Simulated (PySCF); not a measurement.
These 6 structures share the formula [C7H12P]+ (charge +1). Level of theory: PBE0-D3(BJ)/def2-SVP geometry optimisation, gas phase in PySCF. Energies are electronic, without zero-point or thermal terms, for one conformer each. No frequencies were run at this level. Point groups hold within 0.08 Å.

Task: Order them by energy at this level, lowest first, and give relative energies in kJ/mol.
A. `[CH2:1]=[CH:2][C:3]1=[C:4]([CH3:5])[PH2+:6][CH2:7][CH2:8]1` (charge +1) with C1–C2–C3–C4 179°, C3–C4–P6–C7 -7°, C4–P6–C7–C8 11°, P6–C7–C8–C3 -13°, C2–C3–C8–C7 -172°
B. `[CH2:1]=[CH:2][P+:3]([CH3:4])([CH3:5])[C:6]#[C:7][CH3:8]` (charge +1) with C1–C2–P3–C4 -120°
C. `[CH2:1]=[CH:2][C:3]1=[CH:4][CH2:5][CH2:6][P@@H+:7]1[CH3:8]` (charge +1) with C1–C2–C3–C4 -177°, C3–C4–C5–C6 -11°, C4–C5–C6–P7 17°, C5–C6–P7–C8 104°, C2–C3–P7–C6 -172°
D. `[CH2:1]=[CH:2][P+:3]1([CH3:4])[CH2:5][CH:6]=[CH:7][CH2:8]1` (charge +1) with C1–C2–P3–C4 162°
E. `C[C@H]1C=C[P@H+](C)C=C1`
F. `[CH:1]#[C:2][CH2:3][P@H+:4]([CH3:5])[CH2:6][CH:7]=[CH2:8]` (charge +1) with C2–C3–P4–C5 63°, C3–P4–C6–C7 -51°, P4–C6–C7–C8 -100°

Result: E (0.0), D (0.9), C (3.1), A (36.3), B (112.1), F (194.5).

Neighbours under 21 kJ/mol apart (C[C@H]1C=C[P@H+](C)C=C1 and C=C[P+]1(C)CC=CC1; C=C[P+]1(C)CC=CC1 and C=CC1=CCC[P@@H+]1C) can change places with a better method, another conformer or zero-point energy.

```tsv
SMILES	E (Eh)	E rel (kJ/mol)	dipole about centre of mass (D)	point group	A, B, C (MHz)
C[C@H]1C=C[P@H+](C)C=C1	-614.31627	0.0	2.08	Cs	3647, 1191, 993.7
C=C[P+]1(C)CC=CC1	-614.31594	0.9	1.50	C1	2277, 1537, 1276
C=CC1=CCC[P@@H+]1C	-614.31509	3.1	2.58	C1	2417, 1546, 1067
C=CC1=C(C)[PH2+]CC1	-614.30245	36.3	3.42	–	2585, 1385, 926.9
C=C[P+](C)(C)C#CC	-614.27358	112.1	0.64	–	2112, 1094, 910.9
C#CC[P@H+](C)CC=C	-614.24218	194.5	2.91	C1	2133, 1201, 924.7
```

Task: How do the relative energies change in single points at PBE0/pcSseg-1 (no added dispersion term) on the same geometries?

Result: 
```
                 SMILES  PBE0-D3(BJ)/def2-SVP (kJ/mol)  PBE0/pcSseg-1 (kJ/mol)  shift
C[C@H]1C=C[P@H+](C)C=C1                            0.0                     0.0    0.0
      C=C[P+]1(C)CC=CC1                            0.9                     1.6   +0.7
     C=CC1=CCC[P@@H+]1C                            3.1                     5.1   +2.0
    C=CC1=C(C)[PH2+]CC1                           36.3                    38.9   +2.6
      C=C[P+](C)(C)C#CC                          112.1                    98.0  -14.1
      C#CC[P@H+](C)CC=C                          194.5                   184.9   -9.6
```

Each column counts from its own lowest isomer. The order is unchanged; the largest shift is 14.1 kJ/mol.

Wall-clock times with 20 atoms in the input: PBE0/pcSseg-1 NMR shielding (6 runs), 30 to 48 s each; PBE0-D3(BJ)/def2-SVP geometry optimisation (6 runs), 1.7 to 3 min each. They ran on one thread of various Arm Neoverse and Intel Xeon processors. The times give a sense of scale, and aren't a controlled comparison. The hosts were shared with other jobs, which can slow a run.
